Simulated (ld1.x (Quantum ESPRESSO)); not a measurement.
PBE PAW dataset for cerium, scalar-relativistic all-electron reference.

Input for ld1.x (Quantum ESPRESSO) 7.5:

```
&input
   title='Ce', zed=58., rel=1, dft='PBE', iswitch=3,
   config='[Xe] 4f1 5d1 6s1 6p1',
   nld=4, rlderiv=4.70, eminld=-2.0, emaxld=5.0, deld=0.02
 /
 &inputp
   pseudotype=3, lpaw=.true., tm=.true., lloc=-1, rcloc=1.50,
   nlcc=.true., new_core_ps=.true.,
   which_augfun='PSQ', rmatch_augfun=0.80,
   file_pseudopw='Ce.UPF', file_wfcaegen='ae.wfc', file_wfcncgen='nc.wfc', file_beta='beta', file_chi='chi', file_wfcusgen='us.wfc'
 /
8
6S  1  0   1.00   0.00  3.95  4.35  0.0
6S  1  0   0.00   1.30  3.95  4.35  0.0
6P  2  1   1.00   0.00  3.90  4.25  0.0
6P  2  1   0.00   0.25  3.90  4.25  0.0
5D  3  2   1.00   0.00  3.00  4.15  0.0
5D  3  2   0.00   0.95  3.00  4.15  0.0
4F  4  3   1.00   0.00  1.00  1.15  0.0
4F  4  3   0.00   1.55  1.00  1.15  0.0
 &test
   configts(1)='4f1 5d1 6s1 6p1'
 /
```

Command:

```bash
ld1.x < Ce.in > Ce.out
```

The program printed (shortened: banner, matrices, multipoles, cross overlaps and the repeated all-electron block are left out):

```
[... start of the log left out ...]
     s(6P/6P) =  1.000000  <r> =   5.7102  <r2> =   37.1555  r(max) =   4.8407

     ------------------------ End of All-electron run ------------------------

     --------------------- Generating PAW atomic setup --------------------

      Generating local potential from pseudized AE potential:
      Matching radius rcloc =   1.5000

      Local pseudo, rcloc= 1.514 Estimated cut-off energy=    10.74 Ry

      Computing core charge for nlcc:

       r > 2.69 : true rho core
      Core charge pseudized with two Bessel functions
      Integrated core pseudo-charge :   9.23
      Wfc-us  6S rcutus= 4.326  Estimated cut-off energy=     6.74 Ry
      Wfc-us  6S rcutus= 4.326  Estimated cut-off energy=     5.99 Ry
      Wfc-us  6P rcutus= 4.219  Estimated cut-off energy=     4.06 Ry
      Wfc-us  6P rcutus= 4.219  Estimated cut-off energy=     4.63 Ry
      Wfc-us  5D rcutus= 4.115  Estimated cut-off energy=     6.96 Ry
      Wfc-us  5D rcutus= 4.115  Estimated cut-off energy=     6.49 Ry
      Wfc-us  4F rcutus= 1.150  Estimated cut-off energy=   118.00 Ry
      Wfc-us  4F rcutus= 1.150  Estimated cut-off energy=   133.19 Ry

     Required augmentation: PSQ   radius:    0.800000

     Q pseudized with Bessel functions
     Expected ecutrho=     858.9220 due to l1=  3   l2=  3

 %%%%%%%%%%%%%%%%%%%%%%%%%%%%%%%%%%%%%%%%%%%%%%%%%%%%%%%%%%%%%%%%%%%%%%%%%%%%%%
     Error in routine new_paw_hamiltonian (1):
     negative rho
 %%%%%%%%%%%%%%%%%%%%%%%%%%%%%%%%%%%%%%%%%%%%%%%%%%%%%%%%%%%%%%%%%%%%%%%%%%%%%%

     stopping ...
```

The run stopped because the spherical valence density built from the smooth waves and the augmentation charge turned negative at some radius.

The run took about 0.23 s on one core of a shared server CPU.
